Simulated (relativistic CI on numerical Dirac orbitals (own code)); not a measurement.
One change at a time: Fr86+

Base calculation: Dirac-Coulomb-Breit CI, orbitals from a KLI potential per configuration, model QED (radiative potential, 1s self-energy scaled to tabulated hydrogen-like ionisation energies).

CI space: 1s, 2s, 2p, 3s, 3p, 3d, 4s, 4p, 4d, 4f, 5s, 5p, 5d, 5f, 5g, 6s, 6p, 6d. Levels of other configurations are missing.

Variants: (1) QED terms removed; (2) non-relativistic limit. Shifts of the energy above 1s 2S_1/2, in eV, for the lowest level and the first level of each name with at least 55 % of one term (blank where a level changes its place among those of its configuration and J or its character, or is not in the variant):

| Level | Base | Δ(1) | Δ(2) |
| --- | --- | --- | --- |
| 1s 2S_1/2 | 0 | 0 | 0 |
| 2p 2P°_1/2 | 85943 | +210 | -8719 |
| 2s 2S_1/2 | 85996 | +176 | -8770 |
| 2p 2P°_3/2 | 89437 | +209 | -12213 |
| 3p 2P°_1/2 | 102969 | +216 | -11442 |
| 3s 2S_1/2 | 102985 | +206 | -11457 |
| 3d 2D_3/2 | 104009 | +218 | -12481 |
| 3p 2P°_3/2 | 104011 | +215 | -12484 |
| 3d 2D_5/2 | 104285 | +217 | -12758 |
| 4p 2P°_1/2 | 108773 | +217 | -12240 |
| 4s 2S_1/2 | 108780 | +213 | -12246 |
| 4d 2D_3/2 | 109207 | +218 | -12674 |
| 4p 2P°_3/2 | 109208 | +217 | -12675 |
| 4f 2F°_5/2 | 109324 | +218 | -12791 |
| 4d 2D_5/2 | 109324 | +217 | -12791 |
| 4f 2F°_7/2 | 109380 | +218 | -12847 |
| 5p 2P°_1/2 | 111396 | +217 | -12546 |
| 5s 2S_1/2 | 111399 | +215 | -12549 |
| 5d 2D_3/2 | 111616 | +218 | -12766 |
| 5p 2P°_3/2 | 111616 | +217 | -12766 |
| 5f 2F°_5/2 | 111676 | +218 | -12826 |
| 5d 2D_5/2 | 111676 | +217 | -12826 |

Run times: 3 timed runs behind this took 0.22 to 1.3 s of wall time each, on one thread (processor not recorded).
